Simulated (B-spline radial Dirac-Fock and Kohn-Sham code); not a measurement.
Calculated with a radial atomic solver, using ΔSCF Dirac-Fock with Breit, self-energy and vacuum polarisation, finite nucleus, configuration average. Free neutral atoms.

Question: Order these X-ray lines by photon energy, lowest first.
A. Es Lβ1
B. Ir Lγ2
C. Sn Kα1
D. Sb Kα1
E. Pu Lβ6
F. Zr Kβ1

Answer: B (12841.7 eV), E (16489.6 eV), F (17663.4 eV), A (21245.3 eV), C (25269.5 eV), D (26356.8 eV).
